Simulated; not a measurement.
Total energies of C$_{3}$H$_{5}$AsO (`[AsH2]/C=C1/CO1`).

```tsv
atom	x (Å)	y (Å)	z (Å)
As1	-0.9543	0.1456	-2.0386
C2	-0.6525	-0.2549	-0.1662
C3	0.4736	0.0979	0.4177
C4	1.4162	0.2261	1.4864
O5	1.6277	0.7177	0.1224
H6	-1.4901	-1.2370	-2.3978
H7	-2.3705	0.6796	-1.8462
H8	-1.3931	-0.7701	0.4315
H9	1.2958	1.0087	2.2294
H10	2.0472	-0.6136	1.7614
```

Total charge 0; spin multiplicity 1. Correlated methods include outer-core shells of As, which these sets cover unevenly. Scalar relativity is left out up to krypton. The geometry is a stationary point of PBE0-D4/def2-TZVP. Basis def2-TZVPP.

RPA on PBE orbitals: Hartree–Fock energy of these orbitals -2425.48909 Eh, correlation -1.55271 Eh (frozen core).

```
             functional  energy without D4 (Eh)  D4 term (kJ/mol)
            LDA (SPW92)             -2423.50376                 –
                    PBE             -2427.84705             -20.6
                 revPBE             -2428.18389             -65.3
                   BLYP             -2428.39721             -45.7
                 r2SCAN             -2428.29673              -5.1
                 B97M-V             -2427.98310                 –
                   PBE0             -2427.91834             -17.3
                  B3LYP             -2428.45726             -33.2
                r2SCANh             -2428.27933              -5.4
                r2SCAN0             -2428.25481              -5.9
HSE06 (plane-wave form)             -2427.91003             -16.1
                  BHLYP             -2428.27728             -24.9
              CAM-B3LYP             -2428.44050             -17.6
                LC-ωPBE             -2427.98221                 –
                ωB97X-V             -2428.14575                 –
                ωB97M-V             -2428.20939                 –
                 B2PLYP             -2427.88265                 –
               PBE-QIDH             -2427.56158                 –
```

B3LYP takes the VWN-RPA correlation (the form of Gaussian; ORCA's B3LYP/G). HSE06 is the plane-wave form, built on full-range PBE exchange. The double hybrids freeze the cores in their second-order part.

LC-ωPBE has ω = 0.4 bohr⁻¹.

Wall times of runs on this molecule (10 atoms): LC-wPBE/def2-TZVPP single point, 2.7 s; PBE0-D4/def2-TZVPP single point, 3 s; wB97X-V/def2-TZVPP single point, 8 s; wB97M-V/def2-TZVPP single point, 13 s; PBE0-D4/def2-TZVP relaxation, 29 s; PBE0-D4/def2-TZVP vibrational analysis, 2.6 min. They ran on 4 threads (processor not recorded). The program was a development build.
